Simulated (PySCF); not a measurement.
# In(SeMe2)H3: computed shieldings and shifts

In(SeMe2)H3, C2H9InSe, point group C1.

Bonds: In1-Se2 2.855 Å, Se2-C3 1.940 Å, Se2-C4 1.939 Å. In1 carries H11, H12, H13; C3 carries H5, H6, H7; C4 carries H8, H9, H10.

GIAO calculations in PySCF 2.14 on the PBE0-D3(BJ)/def2-SVP structure: isolated species, scalar relativity only through the core potential, equivalent atoms averaged; basis pcSseg-1 (def2-TZVP on In).

**Question.** Give the isotropic shieldings (ppm) with KT2, PBE0.

**Answer.** 
| atoms | environment | KT2 | PBE0 |
| --- | --- | --- | --- |
| Se2 | selenium bonded to 2 C, In | 1757 | 1807 |
| C3/C4 | carbon bonded to Se, 3 H | 162.0 | 164.6 |
| H11/H12/H13 | hydrogen on a In bonded to Se | 26.01 | 26.29 |
| H5/H6/H7/H8/H9/H10 | hydrogen on a carbon bonded to Se | 29.16 | 29.29 |
| HOMO–LUMO gap (eV) | – | 4.99 | 7.15 |

**Question.** And the chemical shifts, against references computed in the same way?

**Answer.** 
| atoms | nucleus, reference | KT2 | PBE0 |
| --- | --- | --- | --- |
| Se2 | 77Se, Me2Se | -36 | -37 |
| C3/C4 | 13C, TMS | 21.2 | 19.8 |
| H11/H12/H13 | 1H, TMS | 5.17 | 4.98 |
| H5/H6/H7/H8/H9/H10 | 1H, TMS | 2.02 | 1.98 |

**Question.** Which part of the shielding of Se2 depends on the functional?

**Answer.** Diamagnetic: KT2 3004, PBE0 3001 ppm; paramagnetic: KT2 -1247, PBE0 -1194 ppm. The diamagnetic part, set mainly by inner electrons, hardly moves; the paramagnetic part goes with low-lying magnetically allowed excitations and carries the spread.

In is described by an effective core potential, so it has no shielding of its own here; spin–orbit effects on the atoms bonded to it, which can be large, are absent, and the values of these neighbours are rough. Relativistic effects, spin–orbit coupling among them, are left out; they matter for Se and for the light atoms bonded to it.

Wall-clock times with 13 atoms in the input: PBE0/pcSseg-1 In:def2-TZVP NMR shielding, 22 s; KT2/pcSseg-1 In:def2-TZVP NMR shielding, 26 s. They ran on one thread of Arm Neoverse V2. The times give a sense of scale, and aren't a controlled comparison. The hosts were shared with other jobs, which can slow a run.
